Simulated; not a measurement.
C₄H₉Cl₃OTi⁺, that is Ti(OtBu)Cl3 with one electron fewer: single points at one geometry.

```yaml
crystal:
  periodic: [false, false, false]
  atoms:
    - {symbol: Ti, position_ang: [1.365529, -0.191280, -2.156601]}
    - {symbol: O, position_ang: [0.831511, 0.093405, -0.533433]}
    - {symbol: C, position_ang: [-0.179465, 0.083274, 0.501146]}
    - {symbol: C, position_ang: [-1.107042, -1.105080, 0.220209]}
    - {symbol: C, position_ang: [0.558337, -0.072120, 1.834247]}
    - {symbol: C, position_ang: [-0.921812, 1.419678, 0.406031]}
    - {symbol: H, position_ang: [-1.886568, -1.174596, 1.004768]}
    - {symbol: H, position_ang: [-1.606280, -0.983582, -0.761639]}
    - {symbol: H, position_ang: [-0.534068, -2.052946, 0.206148]}
    - {symbol: H, position_ang: [1.127073, -1.022417, 1.857328]}
    - {symbol: H, position_ang: [-0.169393, -0.078051, 2.669773]}
    - {symbol: H, position_ang: [1.265601, 0.765767, 1.990568]}
    - {symbol: H, position_ang: [-1.365116, 1.542078, -0.601770]}
    - {symbol: H, position_ang: [-0.230319, 2.264961, 0.591620]}
    - {symbol: H, position_ang: [-1.734454, 1.458302, 1.158299]}
    - {symbol: Cl, position_ang: [3.227359, 0.921226, -2.533168]}
    - {symbol: Cl, position_ang: [-0.276598, 0.494375, -3.457062]}
    - {symbol: Cl, position_ang: [1.635686, -2.363023, -2.396442]}
basis:
  gaussian: {orbitals: def2-TZVP}
total_charge: 1
magnetization: {spin_polarized: true, initial_magnetization: 1}
hamiltonian: {xc: pbe0, dispersion: d4}
scf: {omitted_lower_state_checks: [starts]}
output: {orbitals: {seedname: orbitals}}
```

The file start.molden holds the orbitals of an earlier run on this structure, at another level or in another basis.

```sh
$ dft run in.yaml --threads 2 --pin off --events-out ev --progress --plain --max-ram 32768MiB --backend cuda --devices 0, --max-vram 18GiB
```

It prints (some lines left out):

```
Functional definition: PBE0
2537 factors; their error is unknown
mean field evaluation 1: about -66978.3206 eV, gradient 7.0e1 eV
mean field evaluation 2: about -66527.2448 eV, gradient 3.3e2 eV
mean field evaluation 4: about -66977.1090 eV, gradient 8.2e1 eV
mean field evaluation 8: about -67000.4399 eV, gradient 8.8e-1 eV
mean field evaluation 16: about -67000.6879 eV, gradient 2.1e-3 eV
mean field -67000.68787497 eV, -2462.2298647078 hartree, gradient 6.1e-6 eV, S^2 0.768912; 0 other end points of the search recorded, 0 dependent functions left out
reference -67000.68791974 eV, -2462.2298663532 hartree; 57, 56 occupied and 308, 309 virtual orbitals, 2537 factors
Total energy: -67001.18104570 eV, -2462.2479883977 hartree
Checks for a lower state left out: starts
```

Run time 12 s (2 threads of AMD EPYC 7R13 on a shared host and a share (18 GiB) of an NVIDIA H100 80GB HBM3), peak host memory 1.1 GiB.

As the first input, with `gaussian: {orbitals: def2-TZVP, initial_orbitals: start.molden}`, `hamiltonian: {xc: hse06, dispersion: d4}` (abridged; 8.5 s):

```
Functional definition: HSE06
mean field -66999.52081187 eV, -2462.1869759299 hartree, gradient 7.7e-6 eV, S^2 0.768021
Total energy: -66999.98573528 eV, -2462.2040615500 hartree
Checks for a lower state left out: starts
```

First input, but with `gaussian: {orbitals: def2-TZVP, initial_orbitals: start.molden}`, `hamiltonian: {xc: pbe, dispersion: d4}` (abridged; 11 s):

```
Functional definition: PBE
mean field evaluation 16: about -66997.6571 eV, gradient 2.7e-3 eV
mean field -66997.65710380 eV, -2462.1184859215 hartree, gradient 2.1e-6 eV, S^2 0.753800
Total energy: -66998.22209427 eV, -2462.1392489385 hartree
Checks for a lower state left out: starts
```

Geometry: PBE-D4/def2-SVP, that of the neutral singlet.

HSE06 is defined as in plane-wave codes, on full-range PBE exchange. At PBE-D4/def2-TZVP the gap within one spin of the charge 1 doublet nearly closes, so an electron or hole may be smeared out by delocalisation error.
